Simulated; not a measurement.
Isolated molecules relaxed with PBE0-D4/def2-TZVP; ΔE leaves out vibrations. CBS: MP2 limit from def2 TZ/QZ plus the TZ coupled-cluster correction, frozen cores. Functionals use def2-TZVPP. def2 core potentials past Kr. For Te outer-core shells are correlated without core-valence functions, which leaves a few kJ/mol of doubt a bond. One conformer a species, not always the lowest.

Reaction (cleavage of the Si–Si bond): `NC#C[SiH2][SiH3]` + `OC[TeH]` → `[SiH3]OC[TeH]` + `NC#C[SiH3]`

| level | ΔE (kJ/mol) | difference from CCSD(T)/CBS |
| --- | --- | --- |
| PBE-D4 | -57.8 | 25.2 |
| r2SCAN-D4 | -74.2 | 8.8 |
| B2PLYP | -85.5 | -2.5 |
| MP2/def2-TZVPP | -91.0 | -8.0 |
| SCS-MP2/def2-TZVPP | -94.6 | -11.6 |
| CCSD/def2-TZVPP | -85.2 | -2.2 |
| HF/def2-QZVPP | -102.3 | -19.3 |
| SCS-MP2/def2-QZVPP | -94.9 | -11.9 |
| MP2/CBS(def2) | -91.0 | -8.0 |
| CCSD/CBS(def2) | -85.2 | -2.2 |
| CCSD(T)/CBS | -83.0 | 0 |

Largest T1 diagnostic among the species: 0.013.

In def2-TZVPP, CCSD(T) changes the Hartree–Fock value by +17.5 kJ/mol (the triples alone add +2.2 kJ/mol) and MP2 changes it by +9.5 kJ/mol. The D4 term adds −3.2 kJ/mol with B3LYP and −1.6 kJ/mol with PBE0; it sums over pairs of atoms, weighted by their polarisabilities, and B3LYP, whose exchange is more repulsive, gets the larger term.

B3LYP here is the variant with VWN-RPA as its local correlation; programs differ in this.

CCSD(T)/CBS has its own doubt, a few kJ/mol and more with outer-core shells, so smaller differences from it don't rank the levels.

Wall times of runs on species here (7 to 12 atoms): PBE-D4/def2-TZVPP single point (4 runs), 2.2 to 2.8 s each; r2SCAN-D4/def2-TZVPP single point (4 runs), 4.4 to 5.5 s each; PBE0-D4/def2-TZVP relaxation (4 runs), 18 s to 3.1 min each; PBE0-D4/def2-TZVP vibrational analysis (3 runs), 73 s to 2.7 min each. They ran on 2 to 4 threads of Arm Neoverse V1. The hosts were shared with other jobs. The program was a development build.
